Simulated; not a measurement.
Two isomers of C3H7ClSi: A = `C[C@H]1C[Si@H]1Cl`, B = `C[Si@H]1C[C@H]1Cl`.

Gas-phase electronic energies from the program, PBE0-D4/def2-TZVP geometries. CBS: MP2 limit from def2 TZ/QZ plus the TZ coupled-cluster correction, frozen cores. DFT in def2-TZVPP. B3LYP here is the variant with VWN-RPA as its local correlation; programs differ in this.

Q: Which is lower in electronic energy at CCSD(T)/CBS, and by how much? (An estimate is asked.)

A: Computed: A, by 27.2 kcal/mol.

Q: Give E(B) − E(A) in kcal/mol with B3LYP-D4, MP2/def2-TZVPP, PBE0-D4, HF/def2-TZVPP, PBE-D4, B2PLYP, ωB97M-V. (An estimate is asked.)

A: Computed: B3LYP-D4 26.4, MP2/def2-TZVPP 28.1, PBE0-D4 26.6, HF/def2-TZVPP 29.1, PBE-D4 25.5, B2PLYP 27.0, ωB97M-V 26.7. None reverses the order clearly.

Largest T1 diagnostic: 0.010.

From PBE to PBE0 (25 % exact exchange), in def2-TZVPP and without D4, E(B) − E(A) moves by +1.1 kcal/mol. In def2-TZVPP, CCSD(T) changes the Hartree–Fock value by −1.8 kcal/mol (the triples alone add −0.4 kcal/mol) and MP2 changes it by −1.0 kcal/mol.

Wall-clock times of runs on species here (12 atoms): PBE-D4/def2-TZVPP single point (2 runs), 2.3 to 3.6 s each; CCSD(T)/def2-TZVPP single point (2 runs), 2 to 3.3 min each. They ran on 4 threads of Arm Neoverse V1 or Intel Xeon Platinum 8488C. The hosts were shared with other jobs. The program was a development build.
